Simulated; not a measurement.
Born–Oppenheimer molecular dynamics of AlH$_{7}$OSSi (11 atoms, charge 0, multiplicity 1). It starts at the highest image of a converged band. Of that band: A vibrational analysis at the climbing image gives one clearly imaginary mode, 981i cm⁻¹, and a faint second one (23i cm⁻¹) that may be numerical noise or a soft torsion: probably a first-order saddle point.

Theory: RKS B3LYP-D4/def2-SVP.

```
ensemble                      : NVE (velocity Verlet)
time step                     : 0.5 fs
steps asked                   : 200
starting velocities drawn for : 100 K
seed                          : 7660
```

First frame:

```xyz
11
Properties=species:S:1:pos:R:3
Al 0.016 0.350 0.164
O -0.679 0.289 1.887
Si -1.427 -0.617 3.093
H -2.480 -1.478 2.489
H -0.424 -1.470 3.790
H -2.036 0.335 4.062
H 1.471 -0.263 0.075
H -1.104 0.169 -0.936
S 0.135 2.690 0.851
H 1.400 2.608 1.329
H -0.433 1.560 1.833
```

**Question.** What does the run give?

**Answer.** All steps were run.

* steps done: 200
* time covered: 100 fs
* mean temperature over the second half: 263 K
* spread of the potential energy over the second half: 3.8 meV per atom
* mean potential energy of the second half above the start: -17.2 meV per atom

The conserved energy stayed within 0.042 meV per atom of its start (net change 0.02 meV per atom), so the integration is sound. The kinetic energy rose, since the run started high on the potential surface and went downhill. It ends in pieces (AlH5OSi + H2S), so much of that is their flight and rotation, not heat. A run of 0.1 ps of so small a system gives no equilibrium averages. The orbitals stay closed-shell, which can raise the energy where a bond breaks towards radicals; this wasn't checked here.

**Question.** What happens to the structure?

**Answer.** Between its relaxed ends the band would form O2–H11 and break S9–H11. These pairs go: O2–H11 1.30 → 3.52 Å, S9–H11 1.60 → 1.40 Å. In the last frame they stand as before the step (other bonds may differ from the relaxed reactants and products). Also parted: Al1–S9 2.44 → 3.01 Å. It ends as AlH5OSi + H2S. Pairs count as bonded within 1.25 times the sum of covalent radii (0.12 Å more for H–H). Another seed would give other details.

**Question.** How do temperature and energy run in time?

**Answer.** 
```json
{"time (fs)": "0", "T (K)": "100", "potential energy less start (eV)": "0.000", "conserved less start (meV/atom)": "0.00"}
{"time (fs)": "8", "T (K)": "64", "potential energy less start (eV)": "0.042", "conserved less start (meV/atom)": "0.01"}
{"time (fs)": "16", "T (K)": "135", "potential energy less start (eV)": "-0.041", "conserved less start (meV/atom)": "0.00"}
{"time (fs)": "24", "T (K)": "215", "potential energy less start (eV)": "-0.134", "conserved less start (meV/atom)": "0.00"}
{"time (fs)": "32", "T (K)": "297", "potential energy less start (eV)": "-0.229", "conserved less start (meV/atom)": "0.03"}
{"time (fs)": "40", "T (K)": "284", "potential energy less start (eV)": "-0.214", "conserved less start (meV/atom)": "0.03"}
{"time (fs)": "48", "T (K)": "263", "potential energy less start (eV)": "-0.189", "conserved less start (meV/atom)": "0.00"}
{"time (fs)": "56", "T (K)": "267", "potential energy less start (eV)": "-0.194", "conserved less start (meV/atom)": "0.02"}
{"time (fs)": "64", "T (K)": "298", "potential energy less start (eV)": "-0.230", "conserved less start (meV/atom)": "0.04"}
{"time (fs)": "72", "T (K)": "281", "potential energy less start (eV)": "-0.210", "conserved less start (meV/atom)": "0.01"}
{"time (fs)": "80", "T (K)": "260", "potential energy less start (eV)": "-0.187", "conserved less start (meV/atom)": "-0.01"}
{"time (fs)": "88", "T (K)": "217", "potential energy less start (eV)": "-0.136", "conserved less start (meV/atom)": "0.02"}
{"time (fs)": "96", "T (K)": "221", "potential energy less start (eV)": "-0.141", "conserved less start (meV/atom)": "0.01"}
```

Run time: 8.6 min on 2 threads of Arm Neoverse V1, on a shared host, peak memory 0.22 GiB.
